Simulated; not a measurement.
Coupled-cluster diagnostics for the cluster Ge₅C.

Geometry of the singlet (PBE-D4/def2-SVP):

Cartesian coordinates in Å:
```
Ge 1.045 1.535 1.860
Ge -0.980 -2.527 -1.178
Ge 1.079 -1.325 -0.474
Ge -0.475 2.152 -0.075
Ge -1.249 -0.205 -0.574
C 0.580 0.370 0.442
```

Correlated methods freeze 46 core orbitals; core or outer-core shells of Ge are correlated, in sets that lack core-valence functions. Another isomer (singlet) lies 1.92 eV lower at PBE0-D4/def2-TZVP; other spin states weren't run for this one.

Question: Estimate the CCSD(T) correlation energy, the shares of MP2 and (T), T1 and the reference's ⟨S²⟩ for: charge 0, singlet, own geometry in def2-SVP; and the rough time on 4 threads of Intel Xeon 6975P-C on a shared host.

Answer: 
```
                          state     basis  correlation (eV)  MP2 share (%)  (T) share (%)     T1  ⟨S²⟩ (pure)  wall time                  remarks
charge 0, singlet, own geometry  def2-SVP           -34.352           98.9            5.5  0.018  0.00 (0.00)       40 s  restricted SCF unstable
```
Customary marks for T1 are 0.02 (closed shells), 0.045 (open shells) and about 0.05 (3d metals). T1 stays under 0.02 throughout.
